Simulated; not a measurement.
Input:

```yaml
crystal:
  periodic: [false, false, false]
  atoms:
    - { symbol: Ge, position_ang: [0.182228, 0.0, 0.22789] }
    - { symbol: H, position_ang: [0.184476, 0.0, 1.765997] }
    - { symbol: F, position_ang: [1.845186, 0.0, -0.345242] }
    - { symbol: Cl, position_ang: [-0.763546, 1.775847, -0.581873] }
    - { symbol: Cl, position_ang: [-0.763546, -1.775847, -0.581873] }
basis:
  gaussian: { orbitals: def2-mTZVP }
hamiltonian:
  xc: blyp
  dispersion: d4
neb:
  order_check: false
  images: 9
  f_tol: 0.05
  max_iterations: 10
  final_atoms:
    - { symbol: Ge, position_ang: [-1.08510598, 0.00230888, 0.26534842] }
    - { symbol: H, position_ang: [1.92379666, -0.00537858, 1.69634359] }
    - { symbol: F, position_ang: [1.58317485, 0.00349119, 0.81473321] }
    - { symbol: Cl, position_ang: [-0.8667903, 1.73967799, -1.14855964] }
    - { symbol: Cl, position_ang: [-0.87027723, -1.74009948, -1.14296658] }
  initial_path:
    images:
      - { positions_ang: [[0.182228, 0.0, 0.22789], [0.184476, 0.0, 1.765997], [1.845186, 0.0, -0.345242], [-0.763546, 1.775847, -0.581873], [-0.763546, -1.775847, -0.581873]] }
      - { positions_ang: [[0.14570657, 0.0, 0.18241939], [0.34156717, 0.0, 1.70416719], [1.8387445, 0.0, -0.17682584], [-0.82061012, 1.7829776, -0.61243087], [-0.82061012, -1.7829776, -0.61243087]] }
      - { positions_ang: [[0.10918513, 0.0, 0.13694878], [0.49865834, 0.0, 1.64233737], [1.83230299, 0.0, -0.00840968], [-0.87767423, 1.7901082, -0.64298874], [-0.87767423, -1.7901082, -0.64298874]] }
      - { positions_ang: [[0.0726637, 0.0, 0.09147817], [0.65574951, 0.0, 1.58050756], [1.82586149, 0.0, 0.16000648], [-0.93473835, 1.7972388, -0.6735466], [-0.93473835, -1.7972388, -0.6735466]] }
      - { positions_ang: [[0.03614227, 0.0, 0.04600755], [0.81284068, 0.0, 1.51867774], [1.81941999, 0.0, 0.32842265], [-0.99180247, 1.8043694, -0.70410447], [-0.99180247, -1.8043694, -0.70410447]] }
      - { positions_ang: [[-0.00037917, 0.0, 0.00053694], [0.96993186, 0.0, 1.45684793], [1.81297849, 0.0, 0.49683881], [-1.04886659, 1.8115, -0.73466234], [-1.04886659, -1.8115, -0.73466234]] }
      - { positions_ang: [[-0.21732453, 0.00046178, 0.05349924], [1.16070482, -0.00107572, 1.50474706], [1.76701776, 0.00069824, 0.56041769], [-1.01245133, 1.7971356, -0.8174418], [-1.01314871, -1.7972199, -0.81632319]] }
      - { positions_ang: [[-0.43426989, 0.00092355, 0.10646153], [1.35147778, -0.00215143, 1.55264619], [1.72105703, 0.00139648, 0.62399657], [-0.97603607, 1.7827712, -0.90022126], [-0.97743084, -1.78293979, -0.89798403]] }
      - { positions_ang: [[-0.65121526, 0.00138533, 0.15942383], [1.54225074, -0.00322715, 1.60054532], [1.6750963, 0.00209471, 0.68757545], [-0.93962082, 1.76840679, -0.98300072], [-0.94171297, -1.76865969, -0.97964488]] }
      - { positions_ang: [[-0.86816062, 0.00184711, 0.21238613], [1.7330237, -0.00430286, 1.64844446], [1.62913558, 0.00279295, 0.75115433], [-0.90320556, 1.75404239, -1.06578018], [-0.9059951, -1.75437959, -1.06130573]] }
      - { positions_ang: [[-1.08510598, 0.00230888, 0.26534842], [1.92379666, -0.00537858, 1.69634359], [1.58317485, 0.00349119, 0.81473321], [-0.8667903, 1.73967799, -1.14855964], [-0.87027723, -1.74009948, -1.14296658]] }
```

Run as:

```bash
$ dft run input.yaml --threads 4 --pin off --max-ram 5120MiB --backend cpu --events-out ev --progress --plain --runs-dir out
```

Hardware: 4 threads of Arm Neoverse V2, on a shared host.

Problem. Roughly how long does this run take, and how much memory?

Solution. 60 s, with a peak of 0.15 GiB, for 8 band iterations.
